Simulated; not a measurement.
Start from `C[SiH](F)[O][AlH2]` and change one atom or group to get `CC[SiH](C)F`.

PBE0-D4/def2-TZVP geometries, multiplicity 1. Each molecule was computed in one conformer, which needn't be the lowest.

```json
{"property": "LUMO energy (PBE0/def2-TZVPP) / eV", "`C[SiH](F)[O][AlH2]`": "-1.22"}
{"property": "HOMO energy (ωB97M-V/def2-TZVPP) / eV", "`C[SiH](F)[O][AlH2]`": "-10.69"}
{"property": "HOMO energy (PBE/def2-TZVPP) / eV", "`C[SiH](F)[O][AlH2]`": "-7.13"}
{"property": "HOMO–LUMO gap (PBE/def2-TZVPP) / eV", "`C[SiH](F)[O][AlH2]`": "5.13"}
{"property": "size of the dipole moment (PBE/def2-TZVPP) / D", "`C[SiH](F)[O][AlH2]`": "1.48"}
{"property": "LUMO energy (PBE/def2-TZVPP) / eV", "`C[SiH](F)[O][AlH2]`": "-2.00"}
```

(1) What does the change do to each property? (Best estimate.)

## Answers

(1) Computed: 
```tsv
property	`CC[SiH](C)F`	shift
LUMO energy (PBE0/def2-TZVPP) / eV	0.94	2.16
HOMO energy (ωB97M-V/def2-TZVPP) / eV	-10.58	0.11
HOMO energy (PBE/def2-TZVPP) / eV	-6.99	0.14
HOMO–LUMO gap (PBE/def2-TZVPP) / eV	7.08	1.95
size of the dipole moment (PBE/def2-TZVPP) / D	1.76	0.28
LUMO energy (PBE/def2-TZVPP) / eV	0.09	2.09
```

With PBE0 the HOMO rises by 0.12 eV and the LUMO rises by 2.16 eV, so the gap widens by about 2.04 eV. PBE moves the HOMO by 0.14 eV and ωB97M-V by 0.11 eV. Dipoles are sizes alone; their direction can turn.

Positive LUMOs are unbound, so they and the gaps depend on the basis.

Wall times of runs on species here (11 to 14 atoms): PBE0-D4/def2-TZVPP single point (2 runs), 1.3 to 2.4 s each; B97M-V/def2-TZVPP single point, 3 s; wB97M-V/def2-TZVPP single point (2 runs), 4.3 to 9.5 s each; PBE0-D4/def2-TZVP relaxation (2 runs), 8 to 79 s each; PBE0-D4/def2-TZVP vibrational analysis, 81 s. They ran on 4 threads of AMD EPYC 9R45 or Arm Neoverse V2. The hosts were shared with other jobs. The program was a development build.
